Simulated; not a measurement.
Valence configurations of No+ (all share [Rn]). All-electron calculation, Dirac Kohn-Sham, PBE, spin-unpolarised, spherical densities, finite nucleus; open shells fill j = l - 1/2 first; Fermi nuclear charge, rms radius 5.9 fm (estimated from 0.836 A^(1/3) + 0.57 fm). Program: a radial shooting solver on a logarithmic mesh with Libxc functionals. Energies are relative to 5f14 7s1; eigenvalues in eV.

| valence | E (eV) | e(5f5/2) | e(5f7/2) | e(6d3/2) | e(7p1/2) | e(7s1/2) |
|---|---|---|---|---|---|---|
| 5f14 7s1 | 0.000 | -13.950 | -11.615 | - | - | -9.784 |
| 5f12 7s1 7p2 | 22.562 | -29.070 | -26.503 | - | -9.098 | -13.970 |
| 5f14 7p1 | 3.727 | -15.194 | -12.856 | - | -6.754 | - |
| 5f14 6d0.5 7p0.5 | 3.515 | -14.025 | -11.690 | -6.554 | -6.268 | - |
| 5f14 6d1 | 3.436 | -12.948 | -10.616 | -5.849 | - | - |
| 5f13.5 6d1.5 | 6.205 | -15.167 | -12.781 | -6.467 | - | - |
| 5f12 6d2 7s1 | 16.876 | -23.395 | -20.844 | -9.074 | - | -11.350 |
| 5f13 6d2 | 9.757 | -17.401 | -14.962 | -7.058 | - | - |
| 5f13.5 7s1.5 | 1.461 | -16.980 | -14.588 | - | - | -10.549 |
| 5f11.5 6d3.5 | 25.320 | -24.217 | -21.616 | -8.716 | - | - |

NIST lists [Rn] 5f14 7s1 as the ground configuration; this level of theory agrees among the configurations tried. The energies are those of spherical spin-averaged densities, not of single terms.

Run times: 10 timed runs behind this took 0.17 to 0.2 s of wall time each (median 0.19 s), on one thread (processor not recorded).
